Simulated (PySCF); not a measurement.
A GIAO shielding run with PySCF (density fitting, non-relativistic, gas phase) on `C=CO[Si@@H](Cl)CCCl`, C4H8Cl2OSi:

```
$ OMP_NUM_THREADS=1 python probes_run.py task.json out

{"job": {"kind": "nmr", "xc": "PBE0", "basis": "pcSseg-1"}, "charge": 0, "multiplicity": 1}
C      3.252882    -0.331943     0.464416
C      2.408600    -1.051845    -0.248267
O      1.076383    -0.845393    -0.350872
Si     0.050404     0.258760     0.247821
Cl     0.529690     2.120388    -0.367670
C     -1.608489    -0.278041    -0.501473
C     -2.696086     0.732801    -0.217162
Cl    -4.261622     0.196227    -0.896858
H      4.298513    -0.572266     0.483942
H      2.925087     0.515409     1.039571
H      2.720730    -1.905398    -0.837082
H      0.045433     0.263889     1.708897
H     -1.903774    -1.245342    -0.095346
H     -1.512960    -0.408894    -1.580962
H     -2.477018     1.698242    -0.671398
H     -2.855371     0.862353     0.852525
```

Hardware: 1 thread of an Arm Neoverse V1, shared host. The job also computes population analyses, field gradients.

Problem. How large is the calculation?

Solution. 88 electrons, 197 basis functions and 1092 auxiliary functions.

Problem. How long does it take, and how much memory does it need?

Solution. 64 s of wall time, with 14 SCF cycles and 4 response iterations; peak memory 0.99 GiB. Times on a shared host scatter by some tens of per cent.
